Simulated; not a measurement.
SiF2Me2 (C₂H₆F₂Si), relaxed as a singlet with RKS PBE0-D4/def2-SVP, starting from the GFN2-xTB geometry. Force threshold 0.02 eV/Å.

Start:

```xyz
11

Si    0.5523    0.0721   -0.3034
F     0.9618   -0.3214   -1.8082
F     1.9364    0.7026    0.2199
C     0.1695   -1.4928    0.6741
H    -0.7473   -1.9654    0.3348
H     0.0586   -1.2835    1.7339
H     0.9737   -2.2160    0.5646
C    -0.7711    1.4133   -0.3448
H    -1.0629    1.7217    0.6546
H    -1.6658    1.0754   -0.8590
H    -0.4052    2.2939   -0.8665
```

```
step  energy (eV)  largest force component (eV/Å)  SCF passes
   1  -15468.1280                           0.895          24
   2  -15468.1986                           0.329          27
   3  -15468.2068                           0.458          27
   4  -15468.2153                           0.092          27
   5  -15468.2160                           0.010          27
```

Force components are those of the run's own axes.

End:

```
atom   x (Å)   y (Å)   z (Å)
 Si1   0.566   0.075  -0.309
  F2   0.911  -0.343  -1.839
  F3   1.932   0.718   0.284
  C4   0.164  -1.455   0.649
  H5  -0.748  -1.934   0.261
  H6   0.000  -1.221   1.712
  H7   0.988  -2.181   0.581
  C8  -0.746   1.378  -0.330
  H9  -0.994   1.703   0.691
 H10  -1.666   1.001  -0.803
 H11  -0.406   2.259  -0.897
```

By distances, no bond broke or formed. The bond that changes most is Si1–C8, from 1.88 to 1.85 Å (atoms count from 1).

No frequencies were taken in this run, so the end may be a saddle point.

Run time 24 s (4 threads of Intel Xeon on a shared host).
